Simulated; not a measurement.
**One elementary step**

Start structure (GaH$_{4}$F, closed shell), relaxed at PBE0-D4/def2-TZVP:

```csv
atom,x (Å),y (Å),z (Å)
Ga1,-0.5887,-0.5584,-0.0523
F2,-0.1034,-0.7119,1.6373
H3,0.1597,-1.5218,-1.0186
H4,-1.7620,0.4362,-0.2889
H5,1.2060,1.0978,0.2238
H6,1.0885,1.2584,-0.5012
```

The step: GaH₂F ([F][GaH2]) + H₂ → GaH₃ + HF; bonds formed: Ga1–H6, F2–H5; bonds broken: Ga1–F2, H5–H6. Computed with an electronic-structure code (basis: def2-TZVPP and def2-QZVPP); correlated methods freeze the cores. Filled d shells of the heavier atoms are correlated. The def2 sets are not built for correlating such inner shells, so the correlated values are less sure here. Extrapolation: Hartree–Fock as exp(−7.88 √X), correlation as X^−2.97. Energies below are by CCSD(T) at an estimated basis limit (MP2 extrapolated from triple and quadruple zeta, plus CCSD(T) − MP2 in triple zeta).

Q: What are the electronic barrier and the energy of the step, from the start structure to the end structure? (An estimate is asked for; the value comes from the calculation.)

A: Computed: Barrier 1.126 eV; step energy 0.642 eV (uphill); reverse barrier, their difference, 0.484 eV. Barrier and step energy count from the start structure, the reverse barrier from the end structure.

The saddle point: One imaginary mode of 1009i cm⁻¹.
```
  pair  start (Å)  saddle (Å)  end (Å)
Ga1–H6       2.51        1.77     1.58
 F2–H5       2.64        1.18     0.93
Ga1–F2       1.76        2.02     2.35
 H5–H6       0.75        1.04     2.42
```

Zero-point energy (harmonic, PBE0-D4): ZPE is 0.761 eV at the start and 0.799 eV at the saddle, so the barrier goes from 1.126 to 1.164 eV.

The T1 diagnostic stays at or below 0.014.

Labels in which every atom is bracketed show which atoms are joined, not bond orders.

For scale, one of the runs: CCSD(T)/def2-TZVPP, 135 basis functions, launched by `dft run in.yaml --threads 2 --pin off --events-out ev --progress --plain --max-ram 4352MiB`. The run took 14 s on 2 CPU threads of an Arm Neoverse V1 (shared host), with 0.72 GiB of host memory at its peak.
